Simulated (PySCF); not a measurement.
Spectra and structures to be paired. Level of theory: TDDFT PBE0/def2-SVPD, vertical, gas phase, core orbitals frozen in the response in PySCF 2.14.0, density-fitted response routines. Geometries: PBE0-D3(BJ)/def2-SVP; one conformer of each isolated species. Triplets are in the Tamm–Dancoff approximation. Relativistic effects are left out although some hold elements past zinc.

A. `c1c(C)c(F)ccp1`
B. `[SiH2](C1CCCC1)[GeH3]`
C. `[BH3-][N+]#CCB(O)O`
D. `C=CC1=CC1`
E. `C=CC1C=C1`

Lowest singlet levels (six at most, fewer where fewer were computed) with oscillator strengths:

1. 5.32 eV (f 0.047); 6.06 eV (f 0.034); 6.98 eV (f 0.057); 6.99 eV (f 0.481); 7.02 eV (f 0.000); 7.28 eV (f 0.011); T1 4.01 eV
2. 5.59 eV (f 0.001); 5.74 eV (f 0.025); 5.75 eV (f 0.004); 5.80 eV (f 0.006); 5.81 eV (f 0.001); 6.55 eV (f 0.433)
3. 5.09 eV (f 0.350); 5.65 eV (f 0.001); 6.51 eV (f 0.011); 6.69 eV (f 0.003); 6.85 eV (f 0.019); 6.92 eV (f 0.122); T1 2.86 eV
4. 6.98 eV (f 0.052); 7.08 eV (f 0.133); 7.32 eV (f 0.016); 7.49 eV (f 0.008); 7.65 eV (f 0.226); 7.74 eV (f 0.118); T1 6.27 eV
5. 4.73 eV (f 0.015); 5.12 eV (f 0.106); 5.18 eV (f 0.017); 5.42 eV (f 0.000); 6.00 eV (f 0.298); 6.45 eV (f 0.000); T1 3.16 eV

Problem. Match each spectrum to its molecule.

Solution. 1 = E, 2 = C, 3 = D, 4 = B, 5 = A.
- A: S1 at 4.73 eV, HOMO→LUMO+1 (63%), HOMO-1→LUMO (33%); Löwdin shares by element: HOMO carbon 43% or more, phosphorus 28% (atoms not listed hold the other 29%); LUMO carbon 47% or more, phosphorus 35% (atoms not listed hold the other 18%); HOMO -6.96 and LUMO -1.42 eV; point group Cs, 2 of its 6 listed states under f = 0.0005.
- B: S1 at 6.98 eV, HOMO→LUMO+1 (68%), HOMO→LUMO (27%); Löwdin shares by element: HOMO germanium 30%, silicon 27%, carbon 17% or more (atoms not listed hold the other 26%); LUMO (one of a set within 0.03 eV) germanium 40%, hydrogen 20% or more, silicon 12% (atoms not listed hold the other 28%); HOMO -7.79 and LUMO 0.28 eV.
- C: S1 at 5.59 eV, HOMO-1→LUMO+1 (78%), HOMO→LUMO+2 (15%); Löwdin shares by element: HOMO (one of a set within 0.03 eV) hydrogen 40% or more, boron 37% or more, nitrogen 11%; LUMO boron 34% or more, oxygen 33%, hydrogen 13% or more (atoms not listed hold the other 20%); HOMO -7.35 and LUMO -0.96 eV.
- D: S1 at 5.09 eV, HOMO→LUMO (95%); Löwdin shares by element: HOMO carbon 74% or more (atoms not listed hold the other 26%); LUMO carbon 84% or more (atoms not listed hold the other 16%); HOMO -6.61 and LUMO -1.15 eV; point group Cs.
- E: S1 at 5.32 eV, HOMO→LUMO (88%), HOMO→LUMO+1 (8%); Löwdin shares by element: HOMO carbon 80% or more (atoms not listed hold the other 20%); LUMO carbon 76% or more (atoms not listed hold the other 24%); HOMO -6.90 and LUMO -0.41 eV; point group Cs, 1 of its 6 listed states under f = 0.0005.

Time and hardware: 5 timed runs behind this (TDDFT PBE0/def2-SVPD; inputs of 11 to 21 atoms) took 33 s to 13 min of wall time each (median 50 s), on one thread of Intel Xeon Platinum 8559C (where recorded). Some hosts were shared, so the times are rough.
